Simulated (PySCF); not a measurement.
**Calculated NMR parameters of C=C(C)[Si@@H](Cl)[SiH2][SiH3]**

```yaml
Formula: C3H11ClSi3
SMILES: C=C(C)[Si@@H](Cl)[SiH2][SiH3]
InChI: InChI=1S/C3H11ClSi3/c1-3(2)7(4)6-5/h7H,1,6H2,2,5H3/t7-/m0/s1
Point_group_of_the_computed_structure: C1
Degrees_of_unsaturation: 1
Carbon_signals: 3
Proton_signals: 7
```

Numbering as in the mapped SMILES `[CH2:1]=[C:2]([CH3:3])[Si@@H:4]([Cl:5])[SiH2:6][SiH3:7]`. Hydrogens are named by the atom that carries them. Ha(C1) is cis to C3; Ha(Si6) is pro-R; Hb(Si6) is pro-S; Hb(C1) is trans to C3.

All values are calculated (PySCF 2.14): shielding tensors at PBE0/pcSseg-1 (GIAO), geometry: GFN2-xTB. Single conformer, no solvent model, non-relativistic, fast rotation and ring inversion assumed for equivalent nuclei.

References, each an isolated molecule treated in the same way: 1H and 13C and 29Si against TMS.

| carbon | δC, type | δH (multiplicity) | HMBC from (2–3 bonds) | span of the C tensor (ppm) |
| --- | --- | --- | --- | --- |
| C1 | 136.3, CH2 | Ha(C1) 6.25 (br s); Hb(C1) 5.90 (br s) | H(Si4), H(C3) | 218 |
| C2 | 150.5, C | – | Ha(C1), Hb(C1), H(Si4), Hb(Si6), Ha(Si6), H(C3) | 242 |
| C3 | 24.3, CH3 | 2.00 (s) | Ha(C1), Hb(C1), H(Si4) | 37 |

Other nuclei:
| atoms | nucleus | environment | δ (ppm) | σ (ppm) |
| --- | --- | --- | --- | --- |
| H(Si4) | 1H | hydrogen on a silicon bonded to C, Cl, Si | 5.65 | 26.07 |
| H(Si7) | 1H | hydrogen on a silicon bonded to Si | 3.60 | 28.12 |
| Hb(Si6) | 1H | hydrogen on a silicon bonded to 2 Si | 3.52 | 28.19 |
| Ha(Si6) | 1H | hydrogen on a silicon bonded to 2 Si | 3.35 | 28.37 |
| Si4 | 29Si | silicon bonded to C, Cl, Si, H | -7.4 | 356.6 |
| Si7 | 29Si | silicon bonded to Si, 3 H | -116.9 | 466.0 |
| Si6 | 29Si | silicon bonded to 2 Si, 2 H | -124.1 | 473.2 |

1. Carbon types of the structure: 1 × C, 1 × CH2, 1 × CH3, leaving 6 H on heteroatoms.
2. δC 150.5: fully substituted alkene carbon; as expected for a trigonal carbon in a double bond.
3. δC 136.3: terminal =CH2 carbon; an sp2 carbon of a C=C bond.
4. δC 24.3: allylic methyl carbon; a saturated carbon with 1 carbon neighbour and no heteroatom attached.
5. δH 6.25, 5.90: hydrogen on a terminal =CH2 carbon; olefinic region.
6. δH 2.00: hydrogen on an allylic methyl carbon; allylic position.

Shifts are as computed. Against solution values, carbons near 30 ppm lie about +3 ppm off and those near 130 ppm about +5 ppm. Of 1309 compounds with measured shifts, 239 miss one by over three times the rms of a fit or turn the order of signals round; such compounds aren't used in these exercises. No couplings were computed; multiplicities are counted from neighbouring protons, with m where these are inequivalent, close in shift, in a saturated or five-membered ring or joined by F or P, and br s for small geminal =CH2 splittings.

Run time: the PBE0/pcSseg-1 NMR shielding run behind this (18 atoms in its input) needed 85 s on one thread of Arm Neoverse N1, with a peak memory of 0.89 GiB. The host was shared, so the time is rough.
